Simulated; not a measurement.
The astatine ion At5+, configuration [Hg] (the NIST ground configuration). All-electron calculation, scalar-relativistic Kohn-Sham, LDA (Slater exchange, VWN5 correlation), spin-unpolarised, spherical densities, finite nucleus; Fermi nuclear charge, rms radius 5.5391 fm. Program: a radial shooting solver on a logarithmic mesh with Libxc functionals.

Radial electron density D(r) = 4 pi r^2 rho(r):

```
   r/bohr * D(r) (the largest magnitude, 163, reaches the edge; | marks zero)
 0.001886 |           *
 0.002178 |             *
 0.002515 |               *
 0.002928 |                  *
 0.003382 |                     *
 0.003906 |                         *
 0.004511 |                            *
 0.005209 |                               *
 0.006016 |                                  *
 0.006948 |                                     *
 0.008088 |                                       *
 0.009341 |                                       *
  0.01079 |                                       *
  0.01246 |                                      *
  0.01439 |                                     *
  0.01662 |                                    *
  0.01919 |                                   *
  0.02234 |                                    *
   0.0258 |                                      *
   0.0298 |                                          *
  0.03441 |                                               *
  0.03974 |                                                    *
   0.0459 |                                                      *
  0.05301 |                                                     *
  0.06171 |                                                 *
  0.07127 |                                             *
   0.0823 |                                          *
  0.09505 |                                            *
   0.1098 |                                                *
   0.1268 |                                                   *
   0.1464 |                                                 *
   0.1704 |                                          *
   0.1968 |                                  *
   0.2273 |                             *
   0.2625 |                              *
   0.3032 |                                  *
   0.3502 |                                  *
   0.4044 |                              *
   0.4708 |                      *
   0.5437 |               *
   0.6279 |           *
   0.7252 |         *
   0.8375 |        *
   0.9672 |       *
    1.117 |     *
      1.3 |   *
    1.502 |  *
    1.734 |*
    2.003 |*
    2.313 *
    2.672 *
    3.085 *
    3.592 *
    4.148 *
    4.791 *
```

D(r) has 4 maxima, at r = 0.00996, 0.0474, 0.131, 0.334 bohr, and minima at 0.0195, 0.0836, 0.237 bohr, inside which lie 1.86, 10.91, 30.08 electrons.

Time and hardware: the calculation behind this needed 1.9 s (wall time) on one thread (processor not recorded).
